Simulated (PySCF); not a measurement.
Al2F4H4N2, neutral, multiplicity 1. Atoms are numbered in the order given.

```xyz
12

Al     0.0000     0.0000     1.3892
Al     0.0000     0.0000    -1.3892
N     -1.3552     0.0000     0.0000
H     -1.9665    -0.8208     0.0000
H     -1.9665     0.8208     0.0000
F      0.0000     1.4497     2.2127
F      0.0000    -1.4497     2.2127
N      1.3552     0.0000     0.0000
H      1.9665    -0.8208     0.0000
H      1.9665     0.8208     0.0000
F      0.0000     1.4497    -2.2127
F      0.0000    -1.4497    -2.2127
```

Coordinates come from a B3LYP-D3(BJ)/def2-SVP optimisation. The isomer is the one that the SMILES or the coordinates give; other isomers of the formula were not compared. The values are those of a single conformer.

The numbers are results of M06-2X/def2-TZVP run with PySCF, not measurements.

ESP charges are fitted to the potential on shells at 1.4 to 2.0 van der Waals radii. Atomic charges (e):

```json
[
 {"atom": "Al1", "meta-Löwdin": "___", "Mulliken": "0.77", "ESP fit": "1.17"},
 {"atom": "Al2", "meta-Löwdin": "___", "Mulliken": "0.77", "ESP fit": "1.17"},
 {"atom": "N3", "meta-Löwdin": "___", "Mulliken": "-0.62", "ESP fit": "-0.98"},
 {"atom": "H4", "meta-Löwdin": "___", "Mulliken": "0.30", "ESP fit": "0.38"},
 {"atom": "H5", "meta-Löwdin": "___", "Mulliken": "0.30", "ESP fit": "0.38"},
 {"atom": "F6", "meta-Löwdin": "___", "Mulliken": "-0.37", "ESP fit": "-0.47"},
 {"atom": "F7", "meta-Löwdin": "___", "Mulliken": "-0.37", "ESP fit": "-0.47"},
 {"atom": "N8", "meta-Löwdin": "___", "Mulliken": "-0.62", "ESP fit": "-0.98"},
 {"atom": "H9", "meta-Löwdin": "___", "Mulliken": "0.30", "ESP fit": "0.38"},
 {"atom": "H10", "meta-Löwdin": "___", "Mulliken": "0.30", "ESP fit": "0.38"},
 {"atom": "F11", "meta-Löwdin": "___", "Mulliken": "-0.37", "ESP fit": "-0.47"},
 {"atom": "F12", "meta-Löwdin": "___", "Mulliken": "-0.37", "ESP fit": "-0.47"}
]
```

Q: What belongs in the gaps? (Estimate from the structure and the level; the computed values follow.)

A: 
- Al1, meta-Löwdin: 1.29
- Al2, meta-Löwdin: 1.29
- N3, meta-Löwdin: -0.70
- H4, meta-Löwdin: 0.26
- H5, meta-Löwdin: 0.26
- F6, meta-Löwdin: -0.56
- F7, meta-Löwdin: -0.56
- N8, meta-Löwdin: -0.70
- H9, meta-Löwdin: 0.26
- H10, meta-Löwdin: 0.26
- F11, meta-Löwdin: -0.56
- F12, meta-Löwdin: -0.56
